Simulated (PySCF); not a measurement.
Cartesian coordinates in Å; atom numbers follow the order of the lines, from 1:
```xyz
18

Si    3.490    0.253   -0.664
S     2.565   -1.445    0.276
Ga    0.486   -0.706    0.255
C    -0.296    0.987   -0.412
C    -1.786    0.616   -0.374
C    -2.119   -0.284    0.832
C    -1.200   -1.513    0.894
H     3.221    1.513    0.093
H     3.012    0.435   -2.067
H     4.959   -0.003   -0.680
H    -0.065    1.793    0.308
H     0.049    1.326   -1.399
H    -2.432    1.510   -0.362
H    -2.046    0.067   -1.299
H    -3.185   -0.570    0.801
H    -1.992    0.311    1.755
H    -1.163   -1.987    1.885
H    -1.519   -2.288    0.174
```

Geometry: PBE0-D3(BJ)/def2-SVP; GIAO absolute shieldings from PySCF 2.14, gas phase, non-relativistic, averaged over equivalent atoms.

At PBE/pcSseg-1 (212 basis functions, 84 s wall time on 1 thread of an Arm Neoverse N1, shared host):
```json
{"atoms": "Si1", "σ (ppm)": "390.2"}
{"atoms": "S2", "σ (ppm)": "678.6"}
{"atoms": "Ga3", "σ (ppm)": "947.1"}
{"atoms": "C5/C6", "σ (ppm)": "148.6"}
{"atoms": "C4/C7", "σ (ppm)": "162.7"}
{"atoms": "H8/H9/H10", "σ (ppm)": "26.25"}
{"atoms": "H13/H14/H15/H16", "σ (ppm)": "29.41"}
{"atoms": "H11/H12/H17/H18", "σ (ppm)": "30.46"}
```

Question: What do these become at PBE0/pcSseg-1?

Answer: 
| atoms | σ at PBE0/pcSseg-1 | change |
| --- | --- | --- |
| Si1 | 404.1 | +13.9 |
| S2 | 729.2 | +50.6 |
| Ga3 | 1032.8 | +85.7 |
| C5/C6 | 154.9 | +6.3 |
| C4/C7 | 170.5 | +7.8 |
| H8/H9/H10 | 26.47 | +0.22 |
| H13/H14/H15/H16 | 29.59 | +0.18 |
| H11/H12/H17/H18 | 30.68 | +0.22 |

The largest change is at Ga3 (Ga bonded to 2 C, S, in a 5-membered ring). Cost: 212 basis functions, 92 s wall time on 1 thread of an Arm Neoverse N1, shared host.

Relativistic effects, spin–orbit coupling among them, are left out; they matter for Ga and for the light atoms bonded to it.
